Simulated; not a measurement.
The gradient vanishes at this geometry of C2H5N (point group Cs), reached from a distorted start meant as vinylamine, with one H moved from N onto the terminal C.

```xyz
8

C      0.8654     0.4238    -0.0214
C     -0.4093    -0.3405     0.1406
N     -1.4444    -0.0722    -0.5569
H      0.7539     1.1968    -0.7918
H      1.6884    -0.2554    -0.2973
H     -0.3877    -1.1462     0.9015
H      1.1556     0.8937     0.9324
H     -2.2218    -0.6999    -0.3072
```
Charge 0, spin multiplicity 1.

### Question
Minimum or saddle, according to PBE/def2-TZVP, restricted as run?

### Answer
Minimum, but of the tautomer (E)-ethanimine, CH3CH=NH. Vibrational wavenumbers (cm⁻¹): 192, 476, 659, 905, 1024, 1037 (the lowest ones). The intended structure (SMILES C=CN) lies 2.10 kcal/mol higher at this level.
